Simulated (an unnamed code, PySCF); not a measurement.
Ga(H)2(F)(AsH3) (AsFGaH5), SMILES [AsH3].[F][GaH2] (of its parts, which are bonded in the computed structure), neutral, multiplicity 1. Atoms are numbered in the order given.

```xyz
8

Ga    -0.6705     0.0762     1.1475
H      0.2396    -0.8184     2.0574
H     -2.2186     0.0108     0.9120
F      0.0440     1.6763     0.7729
As     0.2828    -0.5415    -1.3473
H      1.7604    -0.2450    -1.4986
H     -0.2018     0.4208    -2.4118
H      0.2572    -1.7953    -2.2064
```

The structure is a stationary point at B3LYP-D3(BJ)/def2-SVP. The structure was generated by enumeration; whether it is a known compound was not checked.

Two levels are set side by side: PBE-D3(BJ)/def2-SVP (unnamed code) and B3LYP-D3(BJ)/def2-SVP (unnamed code). Each level has its own optimised geometry; the coordinates shown are those of the second. Frequencies come from the Hessian of PySCF at each geometry. Differences are taken from unrounded values.

```tsv
quantity	B3LYP-D3(BJ)	PBE-D3(BJ)	PBE-D3(BJ) minus B3LYP-D3(BJ)
mean bond length (Å)	1.745	1.748	0.003
bond Ga1–F4 (Å)	1.792	1.808	0.016
bond Ga1–As5 (Å)	2.741	2.696	-0.045
bond Ga1–H2 (Å)	1.567	1.576	0.009
bond Ga1–H3 (Å)	1.567	1.576	0.009
bond As5–H6 (Å)	1.515	1.524	0.009
bond As5–H7 (Å)	1.515	1.524	0.009
bond As5–H8 (Å)	1.520	1.532	0.012
highest harmonic wavenumber (cm⁻¹)	2274	2228	-46
mean harmonic wavenumber (cm⁻¹)	967	943	-24
zero-point energy (kcal/mol)	24.89	24.27	-0.61
```
